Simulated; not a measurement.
Someone proposes this structure and relaxes it. [F5Si2]+ (intended: bonds 5 F–Si, 1 Si–Si), torsions set: F1-Si2-Si4-F5 = 120 deg.

```xyz
7

F      2.1030    -1.4674     0.0711
Si     1.2501    -0.1641     0.0159
F      2.2906     0.9992    -0.0228
Si    -1.0717     0.1146    -0.0057
F     -1.4437     0.9581     1.2492
F     -1.4226     0.8682    -1.3228
F     -1.7056    -1.3086     0.0152
```
Charge +1, spin multiplicity 1.

Q: Where does a relaxation with B3LYP (VWN5)/def2-TZVP, restricted take it?

A: After 7 energy evaluations the energy has fallen by 3.98 kcal/mol and the intended bonds are there. The end point (Cs): very flat minimum (lowest mode 4i cm⁻¹; its symmetry is not resolved). The set torsions now read 119°.

Final geometry:
```xyz
7

F      1.9997    -1.5171     0.0746
Si     1.2957    -0.1446     0.0145
F      2.2623     1.0587    -0.0268
Si    -1.1154     0.1189    -0.0125
F     -1.4058     0.9478     1.2672
F     -1.3852     0.8722    -1.3424
F     -1.6513    -1.3360     0.0255
```

Bonds are judged by distance (1.2 times the sum of covalent radii, 1.32 for bridging hydrogen, 1.5 where pieces are held stiffly; atoms across a flat four-ring of two O, N, S or halogen bridges, and doubly bridged s-block atoms, are not joined).
